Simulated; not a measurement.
C₆H₁₆Si₄⁻, a cluster cut from zinc blende SiC (hydrogen-capped). The state is a doublet with charge -1. Geometry PBE-D4/def2-SVP, that of the neutral singlet; atoms count from 1.

```xyz
26

C    -0.955    1.899    0.481
C    -0.139   -0.600    2.090
C    -1.954   -0.886   -0.384
C     0.139    0.600   -2.091
C     0.955   -1.899   -0.482
C     1.954    0.885    0.384
Si   -1.552    0.211    1.114
Si    0.580    1.723   -0.624
Si    1.411   -0.822    1.015
Si   -0.438   -1.113   -1.505
H    -0.720    2.559    1.345
H    -1.771    2.394   -0.088
H     0.108    0.024    2.977
H    -0.471   -1.589    2.477
H    -2.785   -0.432   -0.967
H    -2.312   -1.879   -0.035
H    -0.661    1.076   -2.699
H     1.023    0.489   -2.755
H     0.641   -2.907   -0.135
H     1.852   -2.046   -1.123
H     2.232    1.531    1.246
H     2.866    0.779   -0.244
H    -2.773    0.376    1.991
H     1.035    3.079   -1.115
H     2.520   -1.468    1.813
H    -0.783   -1.988   -2.689
```

Single mean-field runs in def2-TZVP are fitted with def2-universal-jkfit. The highest occupied level of the charge -1 doublet lies above zero (up to 2.71 eV). By energy differences it is unbound by 1.46 eV (vertical, against the charge 0 singlet, at PBE0-D4/def2-TZVP) and held by the finite basis.

(1) Estimate the Mulliken populations from the PBE0/def2-TZVP orbitals of the program.

(2) Where does the spin sit?

(3) And the Mayer bond orders between heavy atoms (over 0.3)?

## Answers

(1) 
| atom | charge (e) | spin (α − β) |
| --- | --- | --- |
| C1 | -0.35 | -0.04 |
| C2 | -0.35 | -0.04 |
| C3 | -0.35 | -0.04 |
| C4 | -0.35 | -0.04 |
| C5 | -0.35 | -0.04 |
| C6 | -0.35 | -0.04 |
| Si7 | 0.34 | -0.02 |
| Si8 | 0.34 | -0.02 |
| Si9 | 0.34 | -0.02 |
| Si10 | 0.34 | -0.02 |
| H11 | 0.01 | 0.11 |
| H12 | 0.01 | 0.11 |
| H13 | 0.01 | 0.11 |
| H14 | 0.01 | 0.11 |
| H15 | 0.01 | 0.11 |
| H16 | 0.01 | 0.11 |
| H17 | 0.01 | 0.11 |
| H18 | 0.01 | 0.11 |
| H19 | 0.01 | 0.11 |
| H20 | 0.01 | 0.11 |
| H21 | 0.01 | 0.11 |
| H22 | 0.01 | 0.11 |
| H23 | -0.10 | 0.02 |
| H24 | -0.10 | 0.02 |
| H25 | -0.10 | 0.02 |
| H26 | -0.10 | 0.02 |
Mulliken values depend strongly on the basis.

(2) Summed by element: C -0.26, Si -0.09, H 1.35, of 1 unpaired in all. Largest on single atoms: H19 0.11, H22 0.11, H11 0.11.

(3) C1–Si7 1.04 (1.90 Å); C1–Si8 1.04 (1.90 Å); C2–Si7 1.04 (1.90 Å); C2–Si9 1.04 (1.90 Å); C3–Si7 1.04 (1.90 Å); C3–Si10 1.04 (1.90 Å); C4–Si8 1.04 (1.90 Å); C4–Si10 1.04 (1.90 Å); C5–Si9 1.04 (1.90 Å); C5–Si10 1.04 (1.90 Å); C6–Si8 1.04 (1.90 Å); C6–Si9 1.04 (1.90 Å).
